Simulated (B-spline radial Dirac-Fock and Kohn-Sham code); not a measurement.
# Form factor and incoherent scattering function of Pa⁷⁹⁺

System: protactinium as Pa⁷⁹⁺, configuration 1s2 2s2 2p6 3s2.

Model: relativistic Hartree-Fock (Dirac-Fock) wave functions, averaged over the configuration. Program: a radial atomic solver. f₀ is the Fourier transform of the spherical electron density, S the Waller-Hartree incoherent function, and s = sin θ/λ. The electron scattering factor follows from the Mott-Bethe formula f_e = 0.023934 Å⁻¹·(Z − f₀)/s².

```tsv
s (Å⁻¹)	f₀	S	f_e (Å)
0	12.000	0.000	–
0.05	11.999	0.002	756.327
0.1	11.995	0.009	189.091
0.15	11.988	0.020	84.048
0.2	11.979	0.035	47.282
0.25	11.967	0.055	30.265
0.3	11.952	0.079	21.022
0.35	11.935	0.107	15.448
0.4	11.915	0.139	11.830
0.45	11.892	0.175	9.350
0.5	11.867	0.214	7.576
0.6	11.810	0.305	5.265
0.7	11.743	0.409	3.871
0.8	11.667	0.525	2.967
0.9	11.582	0.652	2.347
1	11.489	0.789	1.903
1.1	11.388	0.933	1.575
1.2	11.279	1.083	1.325
1.4	11.042	1.398	0.976
1.6	10.783	1.721	0.750
1.8	10.506	2.043	0.595
2	10.216	2.359	0.483
2.5	9.462	3.090	0.312
3	8.710	3.733	0.219
3.5	7.998	4.312	0.162
4	7.343	4.855	0.125
5	6.206	5.880	0.081
6	5.251	6.805	0.057
```

f₀ starts at the number of electrons, 12, and has fallen to half at s ≈ 5.22 Å⁻¹. The sum of ⟨r²⟩ over the electrons is 0.07285 bohr². For an ion f_e diverges as s goes to zero, because of the net charge.

Values without a named source are computed, but for edge energies of neutral atoms, which are taken from tables.
